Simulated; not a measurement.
Question: Ionisation ladder of curium, from Cm LXXXIX to Cm XCVI. Each ion is in the ground configuration listed by NIST, and IE = E(next ion) - E(this ion), with E = 0 for the bare nucleus. All-electron calculation, Dirac Kohn-Sham, BLYP, spin-unpolarised, spherical densities, finite nucleus; open shells fill j = l - 1/2 first; Fermi nuclear charge, rms radius 5.8153 fm. Program: a radial shooting solver on a logarithmic mesh with Libxc functionals.

| species | configuration | IE, Delta-SCF (eV) | -e(HOMO) (eV) | HOMO |
|---|---|---|---|---|
| Cm LXXXIX | [He] 2s2 2p4 | 28715 | 28488 | 2p3/2 |
| Cm XC | [He] 2s2 2p3 | ? | 28941 | 2p3/2 |
| Cm XCI | [He] 2s2 2p2 | ? | 34481 | 2p1/2 |
| Cm XCII | [He] 2s2 2p1 | 35337 | 35052 | 2p1/2 |
| Cm XCIII | [He] 2s2 | 36152 | 35932 | 2s1/2 |
| Cm XCIV | [He] 2s1 | 36577 | 36370 | 2s1/2 |
| Cm XCV | [He] | ? | 143260 | 1s1/2 |
| Cm XCVI | 1s1 | ? | 145087 | 1s1/2 |

Estimate the withheld Delta-SCF values.

Answer: Cm XC: 29168 eV (NIST 29100); Cm XCI: 34766 eV (NIST 34600); Cm XCV: 144181 eV (NIST 143311); Cm XCVI: 145904 eV (NIST 145740).

Beside tabulated values, note that spin-unpolarised runs miss the spin-polarisation part of the exchange energy of open shells.

Run times: 8 timed runs behind this needed 0.03 to 0.06 s of wall time each (median 0.04 s), on one thread (processor not recorded).
